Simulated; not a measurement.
Program: an electronic-structure code.

Input file:

```yaml
crystal:
  periodic: [false, false, false]
  atoms:
    - { symbol: Si, position_ang: [0.262505, 0.331647, -0.016218] }
    - { symbol: "N", position_ang: [0.113111, -0.086571, 1.670134] }
    - { symbol: H, position_ang: [-0.796304, -0.049666, 2.122943] }
    - { symbol: H, position_ang: [0.835257, 0.24149, 2.305799] }
    - { symbol: H, position_ang: [1.692406, 0.690073, -0.219206] }
    - { symbol: Si, position_ang: [-1.274825, 1.971054, -0.674684] }
    - { symbol: H, position_ang: [-2.647755, 1.526873, -0.280166] }
    - { symbol: H, position_ang: [-0.964222, 3.247808, 0.04049] }
    - { symbol: H, position_ang: [-1.234978, 2.207957, -2.147995] }
    - { symbol: F, position_ang: [-0.077429, -0.991014, -0.898774] }
    - { symbol: Cl, position_ang: [1.174424, -3.047721, 2.069942] }
    - { symbol: H, position_ang: [0.629911, -1.869232, 1.839633] }
magnetization:
  spin_polarized: true
  initial_magnetization: 1
basis:
  gaussian: { orbitals: def2-SVP }
hamiltonian:
  xc: pbe0
  dispersion: d4
neb:
  order_check: false
  images: 9
  f_tol: 0.05
  max_iterations: 8
  max_displacement: 0.5
  optimiser: fire
  final_atoms:
    - { symbol: Si, position_ang: [0.82126184, -0.21075735, -0.81415778] }
    - { symbol: "N", position_ang: [-0.62522944, 0.1547785, 2.30044094] }
    - { symbol: H, position_ang: [-1.34698547, 0.56100908, 2.89465997] }
    - { symbol: H, position_ang: [0.2668738, 0.31121296, 2.76780191] }
    - { symbol: H, position_ang: [2.02214757, 0.42892474, -1.42203678] }
    - { symbol: Si, position_ang: [-0.83685584, 1.32158641, -0.21204836] }
    - { symbol: H, position_ang: [-2.15857698, 0.71784587, 0.10919959] }
    - { symbol: H, position_ang: [-0.37101312, 2.39823979, 0.70546618] }
    - { symbol: H, position_ang: [-1.02012619, 1.99868201, -1.5508644] }
    - { symbol: F, position_ang: [0.17314347, -1.19240474, -1.9387008] }
    - { symbol: Cl, position_ang: [1.55709886, -1.46237502, 0.67406083] }
    - { symbol: H, position_ang: [-0.7696375, -0.85404424, 2.29807672] }
  initial_path:
    images:
      - { positions_ang: [[0.262505, 0.331647, -0.016218], [0.113111, -0.086571, 1.670134], [-0.796304, -0.049666, 2.122943], [0.835257, 0.24149, 2.305799], [1.692406, 0.690073, -0.219206], [-1.274825, 1.971054, -0.674684], [-2.647755, 1.526873, -0.280166], [-0.964222, 3.247808, 0.04049], [-1.234978, 2.207957, -2.147995], [-0.077429, -0.991014, -0.898774], [1.174424, -3.047721, 2.069942], [0.629911, -1.869232, 1.839633]] }
      - { positions_ang: [[0.21040332, 0.26756405, -0.01439286], [0.09644141, -0.07286854, 1.76861366], [-0.80378095, -0.10321324, 2.238281], [0.84956123, 0.24658736, 2.38168885], [1.62833957, 0.56220845, -0.27744018], [-1.23900602, 1.93824315, -0.68139281], [-2.61340661, 1.51046281, -0.42751453], [-0.98796863, 3.16331667, 0.09997906], [-1.07833791, 2.23325621, -2.09992713], [-0.20645818, -1.05210246, -0.82803228], [1.20462019, -2.81696171, 1.79927021], [0.65169357, -1.70379475, 1.85276501]] }
      - { positions_ang: [[0.15830165, 0.2034811, -0.01256773], [0.07977182, -0.05916608, 1.86709333], [-0.8112579, -0.15676048, 2.35361901], [0.86386546, 0.25168472, 2.4575787], [1.56427314, 0.4343439, -0.33567436], [-1.20318704, 1.90543229, -0.68810162], [-2.57905821, 1.49405262, -0.57486305], [-1.01171526, 3.07882535, 0.15946812], [-0.92169781, 2.25855542, -2.05185926], [-0.33548736, -1.11319092, -0.75729056], [1.23481639, -2.58620243, 1.52859841], [0.67347613, -1.5383575, 1.86589703]] }
      - { positions_ang: [[0.10619997, 0.13939815, -0.01074259], [0.06310223, -0.04546361, 1.96557299], [-0.81873485, -0.21030772, 2.46895701], [0.87816969, 0.25678209, 2.53346855], [1.50020671, 0.30647935, -0.39390854], [-1.16736806, 1.87262144, -0.69481043], [-2.54470982, 1.47764243, -0.72221158], [-1.03546189, 2.99433402, 0.21895717], [-0.76505772, 2.28385463, -2.00379139], [-0.46451653, -1.17427938, -0.68654884], [1.26501258, -2.35544314, 1.25792662], [0.6952587, -1.37292025, 1.87902904]] }
      - { positions_ang: [[0.05409829, 0.0753152, -0.00891746], [0.04643263, -0.03176115, 2.06405265], [-0.8262118, -0.26385496, 2.58429501], [0.89247392, 0.26187945, 2.6093584], [1.43614028, 0.1786148, -0.45214272], [-1.13154907, 1.83981058, -0.70151924], [-2.51036143, 1.46123224, -0.86956011], [-1.05920853, 2.90984269, 0.27844623], [-0.60841763, 2.30915384, -1.95572352], [-0.59354571, -1.23536783, -0.61580712], [1.29520877, -2.12468386, 0.98725482], [0.71704126, -1.207483, 1.89216105]] }
      - { positions_ang: [[0.00199662, 0.01123224, -0.00709232], [0.02976304, -0.01805869, 2.16253231], [-0.83368874, -0.3174022, 2.69963302], [0.90677815, 0.26697681, 2.68524825], [1.37207386, 0.05075025, -0.5103769], [-1.09573009, 1.80699973, -0.70822805], [-2.47601303, 1.44482205, -1.01690864], [-1.08295516, 2.82535136, 0.33793529], [-0.45177754, 2.33445305, -1.90765565], [-0.72257489, -1.29645629, -0.54506541], [1.32540496, -1.89392457, 0.71658303], [0.73882383, -1.04204575, 1.90529306]] }
      - { positions_ang: [[0.16584966, -0.03316567, -0.16850541], [-0.10123545, 0.01650875, 2.19011404], [-0.93634809, -0.14171994, 2.73863841], [0.77879728, 0.27582404, 2.70175899], [1.5020886, 0.12638515, -0.69270888], [-1.04395524, 1.70991706, -0.60899211], [-2.41252582, 1.29942681, -0.79168699], [-0.94056675, 2.73992905, 0.41144147], [-0.56544727, 2.26729885, -1.8362974], [-0.54343122, -1.27564598, -0.82379249], [1.37174374, -1.80761466, 0.70807859], [0.43713156, -1.00444545, 1.98384979]] }
      - { positions_ang: [[0.32970271, -0.07756359, -0.32991851], [-0.23223395, 0.05107619, 2.21769577], [-1.03900743, 0.03396231, 2.7776438], [0.65081641, 0.28467127, 2.71826972], [1.63210334, 0.20202005, -0.87504085], [-0.99218039, 1.6128344, -0.50975618], [-2.34903861, 1.15403157, -0.56646535], [-0.79817834, 2.65450673, 0.48494764], [-0.679117, 2.20014464, -1.76493915], [-0.36428755, -1.25483567, -1.10251957], [1.41808252, -1.72130475, 0.69957415], [0.1354393, -0.96684515, 2.06240652]] }
      - { positions_ang: [[0.49355575, -0.12196151, -0.4913316], [-0.36323245, 0.08564362, 2.24527749], [-1.14166678, 0.20964457, 2.81664919], [0.52283554, 0.2935185, 2.73478045], [1.76211808, 0.27765495, -1.05737283], [-0.94040554, 1.51575174, -0.41052024], [-2.2855514, 1.00863634, -0.3412437], [-0.65578994, 2.56908442, 0.55845382], [-0.79278673, 2.13299043, -1.6935809], [-0.18514388, -1.23402536, -1.38124665], [1.4644213, -1.63499484, 0.69106971], [-0.16625297, -0.92924485, 2.14096325]] }
      - { positions_ang: [[0.6574088, -0.16635943, -0.65274469], [-0.49423094, 0.12021106, 2.27285922], [-1.24432612, 0.38532682, 2.85565458], [0.39485467, 0.30236573, 2.75129118], [1.89213283, 0.35328984, -1.2397048], [-0.88863069, 1.41866907, -0.3112843], [-2.22206419, 0.8632411, -0.11602206], [-0.51340153, 2.48366211, 0.63196], [-0.90645646, 2.06583622, -1.62222265], [-0.00600021, -1.21321505, -1.65997372], [1.51076008, -1.54868493, 0.68256527], [-0.46794524, -0.89164454, 2.21951999]] }
      - { positions_ang: [[0.82126184, -0.21075735, -0.81415778], [-0.62522944, 0.1547785, 2.30044094], [-1.34698547, 0.56100908, 2.89465997], [0.2668738, 0.31121296, 2.76780191], [2.02214757, 0.42892474, -1.42203678], [-0.83685584, 1.32158641, -0.21204836], [-2.15857698, 0.71784587, 0.10919959], [-0.37101312, 2.39823979, 0.70546618], [-1.02012619, 1.99868201, -1.5508644], [0.17314347, -1.19240474, -1.9387008], [1.55709886, -1.46237502, 0.67406083], [-0.7696375, -0.85404424, 2.29807672]] }
```

Run as:

```bash
$ dft run input.yaml --threads 4 --pin off --max-ram 5120MiB --backend cpu --events-out ev --progress --plain --runs-dir out
```

Problem. What does the program answer?

Solution. The input was rejected before any iteration.

```
Error: a molecule whose nuclei and cores have a total charge of 68 cannot have a net charge of 0 together with 1 unpaired electrons
```

The PBE0-D4/def2-SVP path search behind this (12 atoms in its input) lasted 0.03 s of wall time on 4 threads of Intel Xeon 6975P-C (Granite Rapids). The host was shared with other jobs. The program was a development build.
